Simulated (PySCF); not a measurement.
A computed series [M(NC)3]−

Computed with PySCF 2.14.0, PBE0, def2-SVP on the ligands, density fitting, scalar-relativistic core potentials, no spin-orbit coupling, vacuum. Each member is relaxed from one template within its symmetry. Distances are means of the shortest metal–ligand contacts, charges and spins Mulliken's; removal energies are rigid, with the ligand's formal charge and no counterpoise, so too large; for an anion taken off a cation in vacuum most of it is the attraction of opposite charges, and multiply charged cations can part far more cheaply with an electron moved from ligand to metal. lcecp potentials hold a fixed number of 4f electrons in the core, out of states, spins and gaps. Ligands: NC cyanide bound by N.

```json
{"metal": "Ce", "basis on the metal": "lcecp-0-SVP with ECP48", "point group": "D3h", "M–NC (Å)": "2.548", "charge on M (e)": "0.93", "removal of one NC (eV)": "3.57", "strongest infrared band, degenerate modes summed (cm⁻¹)": "2176", "unstable modes (below −25 cm⁻¹)": "0"}
{"metal": "Sm", "basis on the metal": "lcecp-0-SVP with ECP52", "point group": "D3h", "M–NC (Å)": "2.481", "charge on M (e)": "0.89", "removal of one NC (eV)": "3.69", "strongest infrared band, degenerate modes summed (cm⁻¹)": "2179", "unstable modes (below −25 cm⁻¹)": "0"}
{"metal": "Gd", "basis on the metal": "lcecp-0-SVP with ECP54", "point group": "D3h", "M–NC (Å)": "2.452", "charge on M (e)": "0.88", "removal of one NC (eV)": "3.75", "strongest infrared band, degenerate modes summed (cm⁻¹)": "2180", "unstable modes (below −25 cm⁻¹)": "0"}
{"metal": "Hg", "basis on the metal": "def2-SVP with ECP60", "point group": "D3h", "M–NC (Å)": "2.119", "charge on M (e)": "0.86", "removal of one NC (eV)": "3.78", "strongest infrared band, degenerate modes summed (cm⁻¹)": "2212", "unstable modes (below −25 cm⁻¹)": "0"}
```

Q: What does the calculation give for Tm, lcecp-0-SVP with ECP59?

A: point group: D3h, M–NC (Å): 2.393, charge on M (e): 0.84, removal of one NC (eV): 3.87, strongest infrared band, degenerate modes summed (cm⁻¹): 2184, unstable modes (below −25 cm⁻¹): 0.
```xyz
7

Tm    0.0000    0.0000    0.0000
N     2.3931    0.0000    0.0000
C     3.5728    0.0000    0.0000
N    -1.1966    2.0725    0.0000
C    -1.7864    3.0941    0.0000
N    -1.1966   -2.0725    0.0000
C    -1.7864   -3.0941    0.0000
```

From Ce to Tm the M–NC distance shrinks by 0.15 Å, the lanthanide contraction, and the energy to remove one NC rises by 0.30 eV.

One start shape was tried for each, so a minimum needn't be the lowest isomer. Oxidation states forced by the potential, rare, strongly oxidising or of another configuration in reality: [Ce(NC)3]−, [Gd(NC)3]−.

Timing: 20 timed runs behind this (inputs of 7 atoms) took 1 to 66 s of wall time each (median 24 s), on 2 threads of various Arm Neoverse and Intel Xeon processors. The hosts were shared, so the times are rough.
